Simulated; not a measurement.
Th3+, configuration [Rn] 5f1.

Calculated with a radial shooting solver on a logarithmic mesh with Libxc functionals: Dirac Kohn-Sham, LDA (Slater exchange, Perdew-Wang correlation), spin-unpolarised, spherical densities, point nucleus; open shells fill j = l - 1/2 first.

Energy parts (eV):
part                       energy
total                  -721692.58
kinetic                 875127.30
electron-nucleus      -1853287.37
Hartree                 268591.94
exchange-correlation    -12124.45

Orbitals (lengths in bohr, moments of r in powers of bohr; <r^-3> diverges for s and p1/2; r(max) is where P^2 peaks):
orbital,occ.,eigenvalue (eV),r(max),<r^-3>,small-component weight
1s1/2,2,-109753.2,0.008442,-,1.21e-01
2s1/2,2,-20345.09,0.05019,-,2.84e-02
2p1/2,2,-19606.04,0.03602,-,2.85e-02
2p3/2,4,-16174.65,0.04470,32600,2.43e-02
3s1/2,2,-5110.481,0.1415,-,9.71e-03
3p1/2,2,-4774.908,0.1312,-,9.67e-03
3p3/2,4,-3989.070,0.1485,8005,8.43e-03
3d3/2,4,-3452.985,0.1144,1422,8.33e-03
3d5/2,6,-3291.691,0.1190,1108,8.01e-03
4s1/2,2,-1296.848,0.3155,-,3.49e-03
4p1/2,2,-1146.915,0.3117,-,3.39e-03
4p3/2,4,-944.1306,0.3457,2084,2.91e-03
4d3/2,4,-703.9331,0.3338,345.3,2.71e-03
4d5/2,6,-666.4403,0.3437,261.9,2.59e-03
4f5/2,6,-351.0098,0.2938,63.49,2.25e-03
4f7/2,8,-341.4513,0.2982,59.58,2.20e-03
5s1/2,2,-299.6384,0.6603,-,1.10e-03
5p1/2,2,-242.4932,0.6814,-,1.00e-03
5p3/2,4,-195.8020,0.7540,477.5,8.42e-04
5d3/2,4,-112.4888,0.8227,63.92,6.54e-04
5d5/2,6,-105.6719,0.8472,47.80,6.18e-04
5f5/2,1,-23.0661,1.159,4.494,2.46e-04
5f7/2,0,-22.4305,1.182,4.113,2.35e-04
6s1/2,2,-65.1089,1.419,-,2.64e-04
6p1/2,2,-48.7811,1.554,-,2.12e-04
6p3/2,4,-40.9504,1.743,78.38,1.69e-04

The highest occupied level is 5f5/2 at -23.066 eV. The density falls to 0.001 e/bohr^3 at r = 3.68 bohr.

Run time: the calculation behind this took 0.17 s (wall time) on one thread (processor not recorded).
